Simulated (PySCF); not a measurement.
2H-pyran-2-one, C5H4O2.
Bonds: O1–C2 (double), C2–C3, C3–C4 (double), C4–C5, C5–C6 (double), C6–O7, C2–O7. Hydrogens: H8 on C3; H9 on C4; H10 on C5; H11 on C6.

The same species was optimised twice, with GFN2-xTB and with PBE0-D3(BJ)/def2-SVP (PySCF), and the same property calculations (PySCF, gas phase) were run on both structures.

| coordinate | GFN2-xTB | PBE0-D3(BJ)/def2-SVP | change |
| --- | --- | --- | --- |
| C2–O7 (Å) | 1.386 | 1.401 | +0.015 |
| O1=C2 (Å) | 1.204 | 1.196 | -0.008 |
| C3–C4 (Å) | 1.351 | 1.358 | +0.007 |
| C4–C5 (Å) | 1.424 | 1.430 | +0.006 |
| C5–C6 (Å) | 1.349 | 1.353 | +0.004 |
| C2–C3 (Å) | 1.449 | 1.451 | +0.002 |
| C6–O7 (Å) | 1.329 | 1.330 | +0.001 |
| C2–O7–C6 (°) | 121.8 | 123.3 | +1.5 |
| O1–C2–C3 (°) | 126.4 | 127.7 | +1.3 |
| C3–C2–O7 (°) | 115.7 | 114.5 | -1.2 |
| C5–C6–O7 (°) | 123.8 | 123.0 | -0.8 |
| C3–C4–C5 (°) | 119.6 | 120.3 | +0.7 |
| C4–C5–C6 (°) | 117.8 | 117.5 | -0.3 |
| C2–C3–C4 (°) | 121.4 | 121.5 | +0.1 |
| O1–C2–O7 (°) | 117.9 | 117.9 | 0.0 |

Rotational constants: A = 5765, B = 2913, C = 1935 MHz (GFN2-xTB) against A = 5741, B = 2884, C = 1920 MHz (PBE0-D3(BJ)/def2-SVP). Point groups within 0.08 Å: Cs and Cs.

On the GFN2-xTB structure: lowest singlet, TDDFT (eV) 4.61 [CAM-B3LYP/def2-SVPD]; lowest triplet, Tamm–Dancoff (eV) 2.90 [CAM-B3LYP/def2-SVPD]; isotropic polarisability (au) 63.5 [CAM-B3LYP/def2-SVPD]; HOMO (eV) -8.35 [CAM-B3LYP/def2-SVPD]; LUMO (eV) -0.83 [CAM-B3LYP/def2-SVPD]; dipole (D) 4.98 [CAM-B3LYP/def2-SVPD]; HOMO (eV) -7.09 [PBE0/pcSseg-1]; LUMO (eV) -1.86 [PBE0/pcSseg-1]; dipole (D) 4.78 [PBE0/pcSseg-1]; GIAO shielding of O1 (ppm) -93.4 [PBE0/pcSseg-1]; GIAO shielding of C2 (ppm) 23.6 [PBE0/pcSseg-1]; GIAO shielding of C3 (ppm) 63.0 [PBE0/pcSseg-1]; GIAO shielding of C4 (ppm) 38.2 [PBE0/pcSseg-1]; GIAO shielding of C5 (ppm) 76.8 [PBE0/pcSseg-1]; GIAO shielding of C6 (ppm) 25.3 [PBE0/pcSseg-1]; GIAO shielding of O7 (ppm) 25.1 [PBE0/pcSseg-1].

Task: What do these properties become on the PBE0-D3(BJ)/def2-SVP structure?

Result: 
```json
{"property": "lowest singlet, TDDFT (eV)", "level": "CAM-B3LYP/def2-SVPD", "on GFN2-xTB": "4.61", "on PBE0-D3(BJ)/def2-SVP": "4.61", "change": "0.00"}
{"property": "lowest triplet, Tamm–Dancoff (eV)", "level": "CAM-B3LYP/def2-SVPD", "on GFN2-xTB": "2.90", "on PBE0-D3(BJ)/def2-SVP": "2.89", "change": "-0.01"}
{"property": "isotropic polarisability (au)", "level": "CAM-B3LYP/def2-SVPD", "on GFN2-xTB": "63.5", "on PBE0-D3(BJ)/def2-SVP": "64.2", "change": "+0.7"}
{"property": "HOMO (eV)", "level": "CAM-B3LYP/def2-SVPD", "on GFN2-xTB": "-8.35", "on PBE0-D3(BJ)/def2-SVP": "-8.35", "change": "0.00"}
{"property": "LUMO (eV)", "level": "CAM-B3LYP/def2-SVPD", "on GFN2-xTB": "-0.83", "on PBE0-D3(BJ)/def2-SVP": "-0.83", "change": "0.00"}
{"property": "dipole (D)", "level": "CAM-B3LYP/def2-SVPD", "on GFN2-xTB": "4.98", "on PBE0-D3(BJ)/def2-SVP": "4.88", "change": "-0.10"}
{"property": "energy, GFN2-xTB geometry as zero (kcal/mol)", "level": "CAM-B3LYP/def2-SVPD", "on GFN2-xTB": "0.0", "on PBE0-D3(BJ)/def2-SVP": "-0.4", "change": "-0.4"}
{"property": "HOMO (eV)", "level": "PBE0/pcSseg-1", "on GFN2-xTB": "-7.09", "on PBE0-D3(BJ)/def2-SVP": "-7.10", "change": "-0.01"}
{"property": "LUMO (eV)", "level": "PBE0/pcSseg-1", "on GFN2-xTB": "-1.86", "on PBE0-D3(BJ)/def2-SVP": "-1.87", "change": "-0.01"}
{"property": "dipole (D)", "level": "PBE0/pcSseg-1", "on GFN2-xTB": "4.78", "on PBE0-D3(BJ)/def2-SVP": "4.69", "change": "-0.09"}
{"property": "energy, GFN2-xTB geometry as zero (kcal/mol)", "level": "PBE0/pcSseg-1", "on GFN2-xTB": "0.0", "on PBE0-D3(BJ)/def2-SVP": "-0.3", "change": "-0.3"}
{"property": "GIAO shielding of O1 (ppm)", "level": "PBE0/pcSseg-1", "on GFN2-xTB": "-93.4", "on PBE0-D3(BJ)/def2-SVP": "-84.4", "change": "+9.0"}
{"property": "GIAO shielding of C2 (ppm)", "level": "PBE0/pcSseg-1", "on GFN2-xTB": "23.6", "on PBE0-D3(BJ)/def2-SVP": "25.1", "change": "+1.5"}
{"property": "GIAO shielding of C3 (ppm)", "level": "PBE0/pcSseg-1", "on GFN2-xTB": "63.0", "on PBE0-D3(BJ)/def2-SVP": "62.7", "change": "-0.3"}
{"property": "GIAO shielding of C4 (ppm)", "level": "PBE0/pcSseg-1", "on GFN2-xTB": "38.2", "on PBE0-D3(BJ)/def2-SVP": "36.0", "change": "-2.2"}
{"property": "GIAO shielding of C5 (ppm)", "level": "PBE0/pcSseg-1", "on GFN2-xTB": "76.8", "on PBE0-D3(BJ)/def2-SVP": "75.6", "change": "-1.2"}
{"property": "GIAO shielding of C6 (ppm)", "level": "PBE0/pcSseg-1", "on GFN2-xTB": "25.3", "on PBE0-D3(BJ)/def2-SVP": "22.9", "change": "-2.4"}
{"property": "GIAO shielding of O7 (ppm)", "level": "PBE0/pcSseg-1", "on GFN2-xTB": "25.1", "on PBE0-D3(BJ)/def2-SVP": "16.3", "change": "-8.8"}
```

The heavy atoms differ by 0.012 Å rms after alignment. Among bonds between heavy atoms C2–O7 changes most (+0.015 Å). Changes are differences of the printed values. Neither structure is proved a minimum here.

Wall times with 11 atoms in the input: PBE0/pcSseg-1 NMR shielding (2 runs), 9.2 to 12 s each; PBE0-D3(BJ)/def2-SVP geometry optimisation, 30 s; TDDFT CAM-B3LYP/def2-SVPD (2 runs), 24 to 70 s each. They ran on one thread (processor not recorded). This isn't a like-for-like benchmark.
